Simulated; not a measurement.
Values are calculated unless marked as measured or tabulated.
Question: The mean radii <r> (bohr) of the occupied orbitals of an atom or ion are listed with their occupations. Level of theory: Dirac Kohn-Sham, LDA (Slater exchange, Perdew-Zunger correlation), spin-unpolarised, spherical densities, finite nucleus; Fermi nuclear charge, rms radius of each element as measured or else 0.836 A^(1/3) + 0.57 fm (a radial shooting solver on a logarithmic mesh with Libxc functionals).

| orbital | occ. | <r> |
|---|---|---|
| 1s1/2 | 2 | 0.009161 |
| 2s1/2 | 2 | 0.03751 |
| 2p1/2 | 2 | 0.02865 |
| 2p3/2 | 4 | 0.04281 |
| 3s1/2 | 2 | 0.1001 |
| 3p1/2 | 2 | 0.09195 |
| 3p3/2 | 4 | 0.1172 |
| 3d3/2 | 4 | 0.09965 |
| 3d5/2 | 6 | 0.1063 |
| 4s1/2 | 2 | 0.2149 |
| 4p1/2 | 2 | 0.2097 |
| 4p3/2 | 4 | 0.2554 |
| 4d3/2 | 4 | 0.2463 |
| 4d5/2 | 6 | 0.2581 |
| 4f5/2 | 6 | 0.2369 |
| 4f7/2 | 8 | 0.2423 |
| 5s1/2 | 2 | 0.4223 |
| 5p1/2 | 2 | 0.4268 |
| 5p3/2 | 4 | 0.5146 |
| 5d3/2 | 4 | 0.5395 |
| 5d5/2 | 6 | 0.5646 |
| 6s1/2 | 2 | 0.8425 |
| 6p1/2 | 2 | 0.8867 |
| 5f5/2 | 6 | 0.6337 |
| 5f7/2 | 8 | 0.6484 |
| 6p3/2 | 4 | 1.096 |
| 6d3/2 | 3.2 | 1.316 |
| 6d5/2 | 4.8 | 1.395 |
| 7s1/2 | 2 | 1.861 |
| 7p1/2 | 1.33333 | 2.112 |
| 7p3/2 | 2.66667 | 2.741 |
| 6f5/2 | 0.857143 | 8.268 |
| 6f7/2 | 1.14286 | 9.065 |

Name the element and its charge. Open shells, if any, are shared by 2j + 1.

Answer: Z = 116, livermorium, charge 0: Lv in [Rn] 5f14 6d8 7s2 7p4 6f2. The 1s radius gives Z: for a bare nucleus <r> = (2 gamma + 1)/(2Z) with gamma = sqrt(1 - (Z/c)^2), 0.0089 bohr for Z = 116, and screening makes it slightly larger (0.009161 here). The occupations add up to 116, and the charge is Z minus that.

Cost: the calculation behind this took 0.35 s of wall time on one thread (processor not recorded).
